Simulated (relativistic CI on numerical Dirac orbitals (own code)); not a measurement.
Rn¹²⁺: computed level list

Computed by Dirac-Coulomb-Breit CI, KLI orbitals optimised for each configuration, QED by a radiative potential, unscaled Slater integrals (own radial code, finite nucleus).

CI space (outside the closed core [Kr] 4d10 4f14): 5s2.5p6.5d6, 5s2.5p6.5d5.5f, 5s2.5p6.5d5.6s, 5s2.5p5.5d7, 5s2.5p6.5d5.6p, 5s2.5p6.5d4.6s2, 5s2.5p4.5d8, 5s2.5p6.5d5.5g, 5s.5p6.5d7, 5s2.5p6.5d4.6s.6p, 5s2.5p6.5d5.6d, 5s2.5p6.5d5.7s, 5s2.5p6.5d5.7p, 5p6.5d8, 5s.5p5.5d8, 5s.5p6.5d5.6s2. Levels of other configurations are missing.

The lowest level is 5s2.5p6.5d6 5D_4, with 53 % of that term; Hund's rules for 5s2.5p6.5d6 give 5D with J = 4, in agreement.

| No. | Configuration | Term | J | E (cm⁻¹) | % | Lifetime (s) | jj configuration (%) |
| --- | --- | --- | --- | --- | --- | --- | --- |
| 1 | 5s2.5p6.5d6 | 5D | 4 | 0.0 | 53 |  | 5d5/2^2 (85) |
| 2 | 5s2.5p6.5d6 | 3P | 2 | 9555.3 | 43 | 9.46e+02 | 5d5/2^2 (87) |
| 3 | 5s2.5p6.5d6 | 3P | 0 | 26203.8 | 39 | 1.92e+01 | 5d5/2^2 (66) |
| 4 | 5s2.5p6.5d6 | 5D | 3 | 30633.9 | 78 | 1.17e-03 | 5d3/2^3 5d5/2^3 (89) |
| 5 | 5s2.5p6.5d6 | 5D | 1 | 36282.9 | 63 | 1.28e-03 | 5d3/2^3 5d5/2^3 (90) |
| 6 | 5s2.5p6.5d6 | 5D | 4 | 39380.6 | 32 | 8.90e-04 | 5d3/2^3 5d5/2^3 (83) |
| 7 | 5s2.5p6.5d6 | 3G | 5 | 51472.0 | 58 | 4.04e-03 | 5d3/2^3 5d5/2^3 (99) |
| 8 | 5s2.5p6.5d6 | 3H | 6 | 53108.7 | 75 | 1.27e+01 | 5d3/2^3 5d5/2^3 (97) |
| 9 | 5s2.5p6.5d6 | 3F | 2 | 57136.8 | 50 | 1.08e-03 | 5d3/2^3 5d5/2^3 (84) |
| 10 | 5s2.5p6.5d6 | 3F | 3 | 58900.3 | 33 | 1.16e-03 | 5d3/2^3 5d5/2^3 (92) |
| 11 | 5s2.5p6.5d6 | 5D | 2 | 68659.1 | 46 | 5.48e-04 | 5d3/2^2 5d5/2^4 (61) |
| 12 | 5s2.5p6.5d6 | 3D | 1 | 74296.9 | 53 | 1.23e-03 | 5d3/2^3 5d5/2^3 (85) |
| 13 | 5s2.5p6.5d6 | 3P | 0 | 75012.9 | 80 | 9.12e-04 | 5d3/2^3 5d5/2^3 (44) |
| 14 | 5s2.5p6.5d6 | 3G | 4 | 76081.6 | 43 | 4.77e-03 | 5d3/2^3 5d5/2^3 (78) |
| 15 | 5s2.5p6.5d6 | 3P | 2 | 78153.4 | 38 | 7.27e-04 | 5d3/2^2 5d5/2^4 (52) |
| 16 | 5s2.5p6.5d6 | 1S | 0 | 79809.4 | 51 | 4.04e-04 | 5d3/2^2 5d5/2^4 (69) |
| 17 | 5s2.5p6.5d6 | 3F | 3 | 82476.4 | 49 | 1.49e-03 | 5d3/2^3 5d5/2^3 (92) |
| 18 | 5s2.5p6.5d6 | 3F | 4 | 86221.3 | 43 | 3.95e-04 | 5d3/2^2 5d5/2^4 (92) |
| 19 | 5s2.5p6.5d6 | 1F | 3 | 91785.6 | 30 | 4.65e-04 | 5d3/2^2 5d5/2^4 (75) |
| 20 | 5s2.5p6.5d6 | 3H | 5 | 92674.8 | 58 | 8.22e-04 | 5d3/2^2 5d5/2^4 (99) |
| 21 | 5s2.5p6.5d6 | 3G | 3 | 98636.8 | 51 | 6.85e-04 | 5d3/2^2 5d5/2^4 (94) |
| 22 | 5s2.5p6.5d6 | 1I | 6 | 100801.3 | 75 | 1.07e-03 | 5d3/2^2 5d5/2^4 (97) |
| 23 | 5s2.5p6.5d6 | 3P | 1 | 105743.4 | 63 | 5.90e-04 | 5d3/2^2 5d5/2^4 (82) |
| 24 | 5s2.5p6.5d6 | 1D | 2 | 109492.8 | 38 | 5.60e-04 | 5d3/2^2 5d5/2^4 (83) |
| 25 | 5s2.5p6.5d6 | 1G | 4 | 110643.0 | 59 | 7.20e-04 | 5d3/2^2 5d5/2^4 (81) |
| 26 | 5s2.5p6.5d6 | 3F | 2 | 124124.9 | 78 | 3.81e-04 | 5d3/2^2 5d5/2^4 (92) |
| 27 | 5s2.5p6.5d6 | 3P | 1 | 124844.8 | 71 | 1.54e-04 | 5d3/2 5d5/2^5 (91) |
| 28 | 5s2.5p6.5d6 | 3F | 4 | 129130.4 | 65 | 4.40e-04 | 5d3/2^2 5d5/2^4 (81) |
| 29 | 5s2.5p6.5d6 | 1G | 4 | 149465.9 | 59 | 2.34e-04 | 5d3/2 5d5/2^5 (74) |
| 30 | 5s2.5p6.5d6 | 3P | 2 | 153616.5 | 52 | 2.54e-04 | 5d3/2 5d5/2^5 (85) |

Energies count from the lowest computed level; lifetimes are radiative, by E1, M1, E2, M2 decay to levels of this space only. Filled j subshells are mostly left out of the jj labels.

The mean weight of the leading LS term, summed over parents, in these 30 levels is 54 %, and that of the leading jj configuration (from the same eigenvectors) 83 %, so jj coupling describes them better and the LS labels are nominal.

At this charge energies of transitions that change n are usually good to better than 1 %, and those within a shell (Δn = 0) to a few per cent. Terms inside the open d or f shell come out 10 to 20 % too wide with unscaled integrals. Levels and lines within the n = 5 or 6 shells can be off by up to 10 % or somewhat more, and those that change n by about 2 %, since core polarisation is missing.

LS names give the leading component of a level, which can be under half, so a name can repeat, a term be missing and a line seem to break the LS rules.

The calculation behind this took 1.7 s (wall time) on one thread (processor not recorded).
